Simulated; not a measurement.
Hs I, 108 electrons, occupied as [Rn] 5f14 6d5.5 7p2.5 (fractional occupations, a model configuration). All-electron calculation, scalar-relativistic Kohn-Sham, LDA (Slater exchange, Perdew-Wang correlation), spin-polarised, spherical densities, finite nucleus; open shells are filled with parallel spins first (spin-orbit coupling, left out, can overturn this in heavy ions); Fermi nuclear charge, rms radius 5.97 fm (estimated from 0.836 A^(1/3) + 0.57 fm). Program: a radial shooting solver on a logarithmic mesh with Libxc functionals.

Normalised radial functions P(r) = r R(r), r in bohr:

```
   r/bohr * 6p down, o 5f down (the largest magnitude, 1.17, reaches the edge; | marks zero, & curves that meet)
0.0005508                             &
0.0007646                             &
 0.001061                             &
 0.001473                             &
 0.002062                             &
 0.002862                             o*
 0.003973                             o*
  0.00556                             o*
 0.007718                             o *
  0.01071                             o  *
  0.01487                             o   *
  0.02081                             o    *
  0.02889                             o    *
  0.04011                             |o*
  0.05568                           * |  o
  0.07791                       *     |     o
   0.1082                        *    |         o
   0.1501                             |  *           o
   0.2084                             |        *     o
   0.2916                             | *  o
   0.4049                o*           |
    0.562   o                *        |
   0.7865  o                          |           *
    1.092           o                 |                       *
    1.516                     o       |                  *
    2.104                           o |        *
    2.944                             o *
    4.087                             &
    5.673                             &
    7.876                             &
    11.02                             &
     15.3                             &
```

6p down: eigenvalue -51.568 eV, 4 radial nodes at r = 0.0478, 0.135, 0.304, 0.658 bohr, <r> = 1.28 bohr, 90 % of the charge inside 1.84 bohr. 5f down: eigenvalue -48.067 eV, 1 radial node at r = 0.321 bohr, <r> = 0.799 bohr, 90 % of the charge inside 1.22 bohr.

Cost: the run behind this needed 0.49 s (wall time) on one thread (processor not recorded).
